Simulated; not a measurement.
`C[CH2][Zn][F]` + `O[SiH3]` → `[F][Zn][O][SiH3]` + `CC` at 400 K and 1 bar (ligand exchange at a Zn–C bond).

Program: an electronic-structure code. Geometries: PBE0-D4/def2-TZVP. ΔE: electronic, gas phase. CBS: MP2 limit from def2 TZ/QZ plus the TZ coupled-cluster correction, frozen cores. This one scheme is used for every species. Scalar relativity is left out up to krypton. One conformer a species, not always the lowest.

| species | CCSD(T)/CBS energy (Eh) | H − E (kJ/mol) | S (J/(mol·K)) |
| --- | --- | --- | --- |
| `C[CH2][Zn][F]` | -1957.32060 | 202.3 | 349.5 |
| `O[SiH3]` | -366.69042 | 120.0 | 276.4 |
| `[F][Zn][O][SiH3]` | -2244.31866 | 110.6 | 377.1 |
| `CC` | -79.71954 | 213.5 | 244.3 |

H − E and S are ideal-gas, rigid-rotor, harmonic terms from PBE0-D4/def2-TZVP, for one conformer and one mirror image of each species. 1 Eh = 2625.50 kJ/mol, R = 8.31446 J/(mol·K).

Problem. By hand: ΔE, ΔH, ΔS and ΔG.

Solution. ΔE = (-2244.31866) + (-79.71954) − (-1957.32060) − (-366.69042) = -0.02718 Eh = -71.4 kJ/mol. Δ(H − E) = 110.6 + 213.5 − 202.3 − 120.0 = 1.8, so ΔH = -69.6 kJ/mol. ΔS = 377.1 + 244.3 − 349.5 − 276.4 = -4.5 J/(mol·K). ΔG = -69.6 − 400 × (-4.5)/1000 = -67.8 kJ/mol.

Problem. By hand: the equilibrium constant, and the temperature at which ΔG would vanish if ΔH and ΔS stayed fixed.

Solution. log₁₀ K = −ΔG/(RT ln 10) = 8.9. ΔG = 0 at ΔH/ΔS = 15467 K, far beyond where these terms or the molecules hold.

The number of gas molecules stays the same, so ΔS is small and ΔH decides. A doubt of 5 kJ/mol in ΔE shifts log₁₀ K by 0.7 here. Other conformers and mirror images would add mixing entropy, several J/(mol·K) or more a flexible species. Modes under 60 cm⁻¹, often nearly free rotors, make the harmonic entropy too high. These are equilibria of isolated gas molecules and say nothing of rates. Largest T1 diagnostic: 0.017 (customary marks: 0.02 for closed shells, 0.045 for open ones).

Wall-clock times of runs on species here (6 to 9 atoms): PBE0-D4/def2-TZVP relaxation (4 runs), 2.7 to 35 s each; PBE0-D4/def2-TZVP vibrational analysis (4 runs), 20 to 99 s each. They ran on 2 to 4 threads of Arm Neoverse V1 (where recorded). Some hosts were shared with other jobs. The program was a development build.
